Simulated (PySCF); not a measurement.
# Trend along the sixth-period p block: MS molecules

PBE0 with triple-zeta basis sets in PySCF, for the lowest determinant that a PBE0 search found; no spin–orbit coupling. De refers to high-spin ground-configuration atoms. A positive dipole means M(−)S(+).

```json
{"M": "Tl", "basis": "x2c-TZVPPall", "state (unpaired electrons)": "doublet (π ↑)", "Re (Å)": "2.579", "ωe (cm⁻¹)": "269", "De (eV)": "3.06", "μ (D)": "-3.57"}
{"M": "Pb", "basis": "def2-TZVPP", "state (unpaired electrons)": "singlet (closed shell)", "Re (Å)": "2.282", "ωe (cm⁻¹)": "454", "De (eV)": "4.62", "μ (D)": "-4.15"}
{"M": "Bi", "basis": "def2-TZVPP", "state (unpaired electrons)": "doublet (π ↑)", "Re (Å)": "2.289", "ωe (cm⁻¹)": "459", "De (eV)": "3.20", "μ (D)": "-3.18"}
{"M": "At", "basis": "x2c-TZVPPall", "state (unpaired electrons)": "doublet (π ↑)", "Re (Å)": "2.392", "ωe (cm⁻¹)": "384", "De (eV)": "2.35", "μ (D)": "-1.64"}
```

Question: By what factor does the well depth vary along the series?

Answer: At PBE0 it runs from 2.35 eV (AtS) to 4.62 eV (PbS), a factor of 1.97.

The rows differ in basis set, which adds steps of its own.

Relativity is treated differently too: Tl spin-free X2C; Pb scalar-relativistic core potentials; Bi scalar-relativistic core potentials; At spin-free X2C.

The state changes along the series, so neighbouring rows are not always alike in their bonding.

These are scalar-relativistic numbers at best; spin–orbit coupling would shift them, the dissociation energy most. States were picked by a PBE0 search and need not be the measured ground states.
